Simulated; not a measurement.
Input:

Input:
```yaml
crystal:
  periodic: [false, false, false]
  atoms:
    - {symbol: Li, position_ang: [-0.00000000, -0.00000000, -1.71438741]}
    - {symbol: Cl, position_ang: [0.00000000, 0.00000000, 0.30253895]}
basis:
  gaussian:
    orbitals: def2-TZVP
hamiltonian:
  xc: {name: PBE0}
relax: {f_tol: 0.003, max_steps: 100}
```

Task: Predict the final energy.

Result: -467.63543 Eh (PBE0/def2-TZVP). The basis has 51 functions.
